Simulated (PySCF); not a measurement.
**Worked example: oscillator strength and radiative lifetime**

Ga(H)2(F)(MeCN) (C₂H₅FGaN), SMILES N#CC.[F][GaH2] (of its parts, which are bonded in the computed structure), neutral, multiplicity 1.

Coordinates come from a ωB97X-D3(BJ)/def2-SVP optimisation. The structure was generated by enumeration; whether it is a known compound was not checked.

TDDFT-PBE/def2-SVPD (PySCF) puts the first singlet state with f over 0.02 at 4.59 eV (vertical), with the transition dipole (0.449, -0.005, 0.448) in atomic units.

Problem. Find the oscillator strength, the wavelength and the radiative lifetime that this transition would have in vacuum if emission retraced absorption.

Solution. 
|μ|² = 0.4023 au, so |μ| = 1.61 D. ΔE = 4.59/27.211 = 0.1687 hartree. f = (2/3) ΔE |μ|² = 0.045 (the program prints 0.045).
λ = 1239.84/4.59 = 270 nm; ν = 37021 cm⁻¹.
Einstein's coefficient A = 0.6670 ν² f s⁻¹ (ν in cm⁻¹) = 4.1e7 s⁻¹, so τ = 1/A = 24 ns. This state is S2; the lower singlet has f = 0.000. The figure is the radiative limit of this one transition; relaxation, internal conversion, crossing to triplets and a medium change what is measured.
